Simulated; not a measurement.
Values are calculated unless marked as measured or tabulated.
Species: the dubnium ion Db+. Configuration: [Rn] 5f14 6d2 7s2.

Code: a radial shooting solver on a logarithmic mesh with Libxc functionals. Model: scalar-relativistic Kohn-Sham, TASK exchange with Perdew-Wang LDA correlation, spin-polarised, spherical densities, finite nucleus; open shells are filled with parallel spins first (spin-orbit coupling, left out, can overturn this in heavy ions); meta-GGA in the generalised Kohn-Sham scheme; Fermi nuclear charge, rms radius 5.96 fm (estimated from 0.836 A^(1/3) + 0.57 fm).

Energy parts (hartree):
part                        energy
total                  -39450.8667
kinetic                 49660.6682
electron-nucleus      -102835.7120
Hartree                 14322.5741
exchange-correlation     -598.3970

Orbitals (lengths in bohr, moments of r in powers of bohr; <r^-3> diverges for s and p1/2; r(90%) holds 90 % of the orbital's charge):
\begin{tabular}{lrrrrr}
orbital & occ. & eigenvalue (hartree) & r(90%) & <r^2> & <r^-3> \\ \hline
1s down & 1 & -5947.130 & 0.0208 & 0.0001757 & - \\
1s up & 1 & -5947.130 & 0.0208 & 0.0001757 & - \\
2s up & 1 & -1175.895 & 0.0730 & 0.002577 & - \\
2s down & 1 & -1175.892 & 0.0730 & 0.002577 & - \\
2p up & 3 & -921.7046 & 0.0743 & 0.002517 & 85340 \\
2p down & 3 & -921.7027 & 0.0743 & 0.002517 & 85340 \\
3s up & 1 & -310.0855 & 0.177 & 0.01662 & - \\
3s down & 1 & -310.0853 & 0.177 & 0.01662 & - \\
3p up & 3 & -241.3930 & 0.192 & 0.01903 & 21880 \\
3p down & 3 & -241.3929 & 0.192 & 0.01903 & 21880 \\
3d up & 5 & -193.6235 & 0.181 & 0.01609 & 2101 \\
3d down & 5 & -193.6224 & 0.181 & 0.01609 & 2101 \\
4s up & 1 & -85.65038 & 0.368 & 0.07478 & - \\
4s down & 1 & -85.64930 & 0.368 & 0.07478 & - \\
4p up & 3 & -63.27915 & 0.409 & 0.09134 & 6179 \\
4p down & 3 & -63.27815 & 0.409 & 0.09134 & 6179 \\
4d up & 5 & -45.00464 & 0.431 & 0.09853 & 554.6 \\
4d down & 5 & -45.00329 & 0.431 & 0.09853 & 554.6 \\
4f up & 7 & -27.11128 & 0.429 & 0.09116 & 128.8 \\
4f down & 7 & -27.11008 & 0.429 & 0.09116 & 128.8 \\
5s up & 1 & -20.92094 & 0.728 & 0.2989 & - \\
5s down & 1 & -20.91833 & 0.728 & 0.2989 & - \\
5p up & 3 & -13.61927 & 0.839 & 0.3923 & 1662 \\
5p down & 3 & -13.61751 & 0.839 & 0.3924 & 1661 \\
5d up & 5 & -7.16005 & 0.980 & 0.5198 & 127.8 \\
5d down & 5 & -7.15878 & 0.980 & 0.5196 & 127.7 \\
6s up & 1 & -3.56724 & 1.59 & 1.393 & - \\
6s down & 1 & -3.55378 & 1.58 & 1.378 & - \\
6p up & 3 & -1.78613 & 2.05 & 2.265 & 273.5 \\
6p down & 3 & -1.74029 & 2.01 & 2.196 & 284.7 \\
5f up & 7 & -1.22131 & 1.40 & 0.9664 & 18.19 \\
5f down & 7 & -1.21062 & 1.38 & 0.9446 & 18.39 \\
7s up & 1 & -0.54032 & 4.03 & 8.844 & - \\
7s down & 1 & -0.46499 & 4.37 & 10.17 & - \\
6d up & 2 & -0.41682 & 3.40 & 5.730 & 9.795 \\
\end{tabular}

The highest occupied level is 6d up at -11.342 eV. The spin density at the nucleus is 89.9 e/bohr^3 (1s 2.7, 2s -3.2, 3s 2.0, 4s 1.4, 5s 1.9, 6s -70.4, 7s 155.5). The density falls to 0.001 e/bohr^3 at r = 4.49 bohr. Spin moment in Bohr magnetons: 2. Summed over all electrons, <r^2> = 71.45 bohr^2, which gives a Langevin (diamagnetic) susceptibility term of -56.6 x 10^-6 cm^3/mol. The electron density at the nucleus is 2.151e+07 e/bohr^3 (large components only). For comparison, the ionisation energy in NIST's Atomic Spectra Database is 14 eV (theoretical). In exact Kohn-Sham theory the highest level is minus the ionisation energy, but local and semilocal functionals leave it too shallow, through self-interaction and a potential that decays too fast; potentials with the right tail come closer.

Empty levels of this run are not shown, since the potential may be unsettled where no density lies.

Timing: the calculation behind this needed 0.44 s of wall time on one thread (processor not recorded).
